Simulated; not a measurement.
Results of a calculation; reference values are marked as such.
All-electron atom: Np71+ in [Ar] 3d4. Code: a radial shooting solver on a logarithmic mesh with Libxc functionals. Model: scalar-relativistic Kohn-Sham, r2SCAN, spin-polarised, spherical densities, finite nucleus; open shells are filled with parallel spins first (spin-orbit coupling, left out, can overturn this in heavy ions); meta-GGA in the generalised Kohn-Sham scheme; Fermi nuclear charge, rms radius 5.7436 fm.

Normalised radial functions P(r) = r R(r), r in bohr:

r,2p down,3s up,3s down
0.0005383,0.0154,0.4078,0.4063
0.0006788,0.0223,0.4769,0.4751
0.0008561,0.0323,0.5548,0.5527
0.00108,0.0468,0.6416,0.6392
0.001373,0.0686,0.7397,0.7369
0.001731,0.0992,0.8404,0.8372
0.002183,0.1431,0.9429,0.9393
0.002753,0.2060,1.0406,1.0366
0.003472,0.2955,1.1234,1.1191
0.004378,0.4214,1.1768,1.1723
0.005521,0.5965,1.1812,1.1767
0.007019,0.8451,1.1084,1.1041
0.008852,1.1663,0.9351,0.9314
0.01116,1.5793,0.6357,0.6330
0.01408,2.0864,0.1980,0.1969
0.01775,2.6698,-0.3619,-0.3609
0.02239,3.2795,-0.9804,-0.9770
0.02824,3.8242,-1.5291,-1.5234
0.0359,4.1819,-1.8206,-1.8132
0.04527,4.1875,-1.6208,-1.6133
0.05709,3.7735,-0.8205,-0.8151
0.072,2.9789,0.4884,0.4890
0.0908,1.9926,1.9182,1.9144
0.1145,1.0852,2.8913,2.8866
0.1444,0.4571,2.9758,2.9750
0.1836,0.1327,2.2006,2.2053
0.2315,0.0265,1.1741,1.1806
0.292,0.0032,0.4268,0.4312
0.3682,0.0002,0.0976,0.0992
0.4643,0.0000,0.0126,0.0129
0.5856,0.0000,0.0008,0.0008
0.7385,0.0000,0.0000,0.0000

2p down: eigenvalue -24008 eV, 0 radial nodes, <r> = 0.0523 bohr, 90 % of the charge inside 0.0854 bohr. 3s up: eigenvalue -10622.4 eV, 2 radial nodes at r = 0.0154, 0.0665 bohr, <r> = 0.139 bohr, 90 % of the charge inside 0.204 bohr. 3s down: eigenvalue -10581.0 eV, 2 radial nodes at r = 0.0154, 0.0665 bohr, <r> = 0.140 bohr, 90 % of the charge inside 0.204 bohr.

The calculation behind this took 0.12 s (wall time) on one thread (processor not recorded).
